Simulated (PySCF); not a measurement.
Saddle point of CH$_{9}$BN$_{2}$, closed shell (CH₆BN ([BH2][NH][CH3]) + NH₃ → BNH₄ ([BH2][NH2]) + CH₅N ([CH3][NH2]) (still joined by a long B–N bond); bonds formed: N2–H6; dative contacts that become bonds: B1–N7; bonds broken: H6–N7; bonds weakened to dative contacts: B1–N2), PBE0-D4/def2-TZVP structure:

B1  (-0.170, 0.815, 0.677)
N2  (0.593, -0.466, 0.112)
C3  (-0.127, -1.719, -0.030)
H4  (0.469, 1.376, 1.536)
H5  (-1.317, 0.564, 0.966)
H6  (0.519, 0.448, -0.850)
N7  (-0.061, 1.581, -0.729)
H8  (1.503, -0.614, 0.527)
H9  (-0.388, -2.157, 0.939)
H10  (-1.060, -1.538, -0.567)
H11  (0.456, -2.450, -0.597)
H12  (0.505, 2.418, -0.754)
H13  (-0.922, 1.742, -1.233)
(Å)

Energies are electronic, without zero-point energy. Barriers and step energies count from the start structure reached by relaxing down the imaginary mode; all methods use the PBE0-D4 structures, on which another method's saddle can fall below an end. PySCF 2.14 with density fitting (its default auxiliary sets; JK sets also for MP2 and CCSD(T)); basis: def2-TZVPP, with def2-QZVPP for the basis limit; cores frozen in the correlated methods. B3LYP uses VWN-RPA correlation. Extrapolation: Hartree–Fock as exp(−7.88 √X), correlation as X^−2.97.

```tsv
method	barrier (kcal/mol)	step energy (kcal/mol)
SPW92	8.79	-4.28
PBE-D4	12.52	-3.63
r2SCAN-D4	14.52	-4.07
PBE0-D4	?	-3.91
B3LYP-D4	16.54	-3.91
BHLYP-D4	19.64	-4.15
wB97M-V	?	-4.26
HF	?	-3.79
MP2	15.75	-4.59
CCSD	18.65	-4.50
CCSD(T)	17.11	-4.53
```

(1) Fill in the withheld barriers. (To be estimated.)

No T1 diagnostic of these runs exceeds 0.010.

Answers

(1) Computed: PBE0-D4 14.80; wB97M-V 16.75; HF 26.35 kcal/mol. Each is the energy of the saddle less that of the start structure, by the same method.

For comparison, the barrier by CCSD(T) at an estimated basis limit (MP2 extrapolated from triple and quadruple zeta, plus CCSD(T) − MP2 in triple zeta) is 17.06 kcal/mol.

Labels in which every atom is bracketed show which atoms are joined, not bond orders.

For scale, one of the runs: CCSD(T)/def2-TZVPP, 250 basis functions, launched by `OMP_NUM_THREADS=4 python run.py`. Time: 19 min of wall clock on 4 CPU threads of an Arm Neoverse V2; the host was shared. Peak host memory: 5.4 GiB.
